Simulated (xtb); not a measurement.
Someone meant to run GFN2-xTB (xtb 6.7.1) on C4H4S, charge +1, doublet, at a GFN2-xTB geometry (a state made from the parent by changing its charge; the spin is typed, not shown lowest), atoms displaced at random by about 0.06 Å a coordinate.

Here is a job for xtb.
```
$ xtb mol.xyz --gfn 2 --chrg 1 --uhf 1 --ohess --iterations 3 --json

# file mol.xyz
9

C      0.36808985    -1.39825527     0.04011510
C     -0.98640175    -1.12141159     0.17691007
C     -1.16919387     0.16058215     0.04122708
S      0.28011269     1.13109834    -0.19746903
C      1.12574871    -0.31380619     0.01019956
H      0.73920773    -2.33407065     0.26017126
H     -1.70215621    -1.74439047     0.37041148
H     -2.14979166     0.84615049     0.17832884
H      2.35448953    -0.23757166    -0.18285398
```

Output, abridged:

```
          :  Broyden damping             0.4000000          :
          :  net charge                          1          :
          :  unpaired electrons                  1          :
          ...................................................

 iter      E             dE          RMSdq      gap      omega  full diag
   1    -13.4883533 -0.134884E+02  0.552E+00    4.03       0.0  T
   2    -13.4861848  0.216852E-02  0.493E+00    4.25       1.0  T
   3    -13.5045383 -0.183535E-01  0.287E+00    4.17       1.0  T

   *** convergence criteria cannot be satisfied within 3 iterations ***

         #    Occupation            Energy/Eh            Energy/eV
      -------------------------------------------------------------
         1        2.0000           -0.9684826             -26.3538
       ...           ...                  ...                  ...
         7        2.0000           -0.7294117             -19.8483
         8        2.0000           -0.7030185             -19.1301
         9        2.0000           -0.6949473             -18.9105
        10        2.0000           -0.6788501             -18.4725
        11        2.0000           -0.6704475             -18.2438
ERROR STOP

Error termination. Backtrace:
        12        1.9967           -0.6395606             -17.4033
        13        1.0033           -0.6287139             -17.1082 (HOMO)
        14                         -0.4753018             -12.9336 (LUMO)
        15                         -0.4247057             -11.5568
        16                         -0.3913892             -10.6502
        17                         -0.3336848              -9.0800
        18                         -0.2402343              -6.5371
       ...                                ...                  ...
        29                          0.6042712              16.4431
      -------------------------------------------------------------
                  HL-Gap            0.1534121 Eh            4.1746 eV
             Fermi-level           -0.5930725 Eh          -16.1383 eV

########################################################################
[ERROR] Program stopped due to fatal error
-3- Single point calculation terminated
-2- xtb_calculator_singlepoint: Electronic structure method terminated
-1- scf: Self consistent charge iterator did not converge
########################################################################

abnormal termination of xtb
```

Task: Find the mistake and give the fix.

Result: --iterations 3 is too few SCF cycles. The run doesn't converge: `-1- scf: Self consistent charge iterator did not converge`. Mend: leave the default.
```diff
-$ xtb mol.xyz --gfn 2 --chrg 1 --uhf 1 --ohess --iterations 3 --json
+$ xtb mol.xyz --gfn 2 --chrg 1 --uhf 1 --ohess --json
```
The mended run converges to -13.30935 Eh.
